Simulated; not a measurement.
`C[SiH](C)C` and `C[SiH](C)I` differ in one atom or group.

PBE0-D4/def2-TZVP geometries, multiplicity 1.

Elements past krypton have def2 core potentials.

```tsv
property	`C[SiH](C)C`
size of the dipole moment (B3LYP/def2-TZVPP) / D	0.57
HOMO energy (PBE/def2-TZVPP) / eV	-7.22
LUMO energy (PBE0/def2-TZVPP) / eV	1.11
HOMO–LUMO gap (PBE/def2-TZVPP) / eV	7.56
HOMO energy (B3LYP/def2-TZVPP) / eV	-8.33
HOMO–LUMO gap (PBE0/def2-TZVPP) / eV	9.64
```

Q: Give the same properties after the change, and the shifts. (Best estimate.)

A: Computed: 
| property | `C[SiH](C)I` | shift |
| --- | --- | --- |
| size of the dipole moment (B3LYP/def2-TZVPP) / D | 2.28 | 1.71 |
| HOMO energy (PBE/def2-TZVPP) / eV | -6.26 | 0.96 |
| LUMO energy (PBE0/def2-TZVPP) / eV | -0.05 | -1.16 |
| HOMO–LUMO gap (PBE/def2-TZVPP) / eV | 5.34 | -2.22 |
| HOMO energy (B3LYP/def2-TZVPP) / eV | -7.14 | 1.19 |
| HOMO–LUMO gap (PBE0/def2-TZVPP) / eV | 7.34 | -2.30 |

With PBE0 the HOMO rises by 1.15 eV and the LUMO falls by 1.16 eV, so the gap narrows by about 2.31 eV. PBE moves the HOMO by 0.96 eV and ωB97M-V by 1.28 eV. The zero-point energy changes by -93.0 kJ/mol with -9 modes. Dipoles are sizes alone; their direction can turn.

B3LYP here is the variant with VWN-RPA as its local correlation; programs differ in this.

Spin–orbit coupling is left out; it splits and shifts lone-pair levels of the heavy atoms by tenths of an eV.

Positive LUMOs are unbound, so they and the gaps depend on the basis.

Wall-clock times of runs on species here (11 to 14 atoms): PBE0-D4/def2-TZVPP single point (2 runs), 3.5 to 4.7 s each; B97M-V/def2-TZVPP single point (2 runs), 12 to 15 s each; wB97M-V/def2-TZVPP single point (2 runs), 13 to 19 s each; PBE0-D4/def2-TZVP relaxation (2 runs), 21 to 29 s each; PBE0-D4/def2-TZVP vibrational analysis (2 runs), 2.9 to 4.1 min each. They ran on 4 threads of Arm Neoverse V2 (where recorded). Some hosts were shared, and the program was a development build.
